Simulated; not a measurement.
Results of a calculation; reference values are marked as such.
Species: neutral fluorine. Configuration: [He] 2s2 2p5 (the NIST ground configuration). Level of theory: non-relativistic Kohn-Sham, PBE, spin-polarised, spherical densities, point nucleus; open shells are filled with parallel spins first (a radial shooting solver on a logarithmic mesh with Libxc functionals).

X-ray form factor f0, the Fourier transform of the density (f0(0) = 9):

| sin(theta)/lambda (1/angstrom) | f0 (electrons) |
|---|---|
| 0.05 | 8.807 |
| 0.1 | 8.274 |
| 0.15 | 7.517 |
| 0.2 | 6.664 |
| 0.25 | 5.813 |
| 0.3 | 5.029 |
| 0.4 | 3.759 |
| 0.5 | 2.886 |
| 0.6 | 2.324 |
| 0.8 | 1.743 |
| 1 | 1.484 |
| 1.25 | 1.286 |
| 1.5 | 1.116 |
| 2 | 0.805 |

Time and hardware: the run behind this needed 0.07 s (wall time) on one thread (processor not recorded).
